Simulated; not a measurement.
Reaction (formal exchange of groups at a C–C bond): `OCCCCl` + `CBS` → `CB(S)CCl` + ethanol

Calculated with an electronic-structure code (gas phase, PBE0-D4/def2-TZVP geometries, no zero-point term in ΔE). CCSD(T)/CBS is the MP2 limit (def2-TZVPP, def2-QZVPP) plus CCSD(T) − MP2 in def2-TZVPP, frozen cores. DFT in def2-TZVPP. B3LYP here is the variant with VWN-RPA as its local correlation; programs differ in this. Each species was taken in one conformer, which may not be the lowest.

```
             level  ΔE (kJ/mol)  difference from CCSD(T)/CBS
            PBE-D4        -46.3                         -6.5
           PBE0-D4        -43.5                         -3.7
           ωB97X-V        -38.0                          1.8
            B2PLYP        -39.4                          0.4
               PBE        -44.2                         -4.4
            r2SCAN        -44.0                         -4.2
             B3LYP        -39.0                          0.8
    MP2/def2-TZVPP        -41.0                         -1.2
   CCSD/def2-TZVPP        -36.6                          3.2
CCSD(T)/def2-TZVPP        -38.6                          1.2
     HF/def2-QZVPP        -26.8                         13.0
    MP2/def2-QZVPP        -41.6                         -1.8
SCS-MP2/def2-QZVPP        -37.3                          2.5
      HF/CBS(def2)        -26.8                         13.0
     MP2/CBS(def2)        -42.2                         -2.4
    CCSD/CBS(def2)        -37.8                          2.0
       CCSD(T)/CBS        -39.8                            0
```

Largest T1 diagnostic among the species: 0.013.

The D4 term adds −3.6 kJ/mol with B3LYP and −1.9 kJ/mol with PBE0; it sums over pairs of atoms, weighted by their polarisabilities, and B3LYP, whose exchange is more repulsive, gets the larger term. In def2-TZVPP, CCSD(T) changes the Hartree–Fock value by −11.5 kJ/mol (the triples alone add −2.0 kJ/mol) and MP2 changes it by −13.9 kJ/mol.

CCSD(T)/CBS has its own doubt, a few kJ/mol and more with outer-core shells, so smaller differences from it don't rank the levels.

Wall-clock times of runs on species here (8 to 12 atoms): PBE-D4/def2-TZVPP single point (4 runs), 2 to 7 s each on 2 to 4 threads; PBE0-D4/def2-TZVPP single point (4 runs), 2.2 to 10 s each on 2 to 4 threads; wB97X-V/def2-TZVPP single point (4 runs), 5.5 to 21 s each on 2 to 4 threads; MP2/def2-QZVPP single point (4 runs), 12 to 60 s each on 2 to 4 threads; PBE0-D4/def2-TZVP vibrational analysis (2 runs), 62 to 63 s each on 2 threads; CCSD(T)/def2-TZVPP single point (4 runs), 24 s to 6 min each on 2 to 4 threads. They ran on AMD EPYC 7571 or Arm Neoverse V1 (where recorded). Some hosts were shared, and the program was a development build.
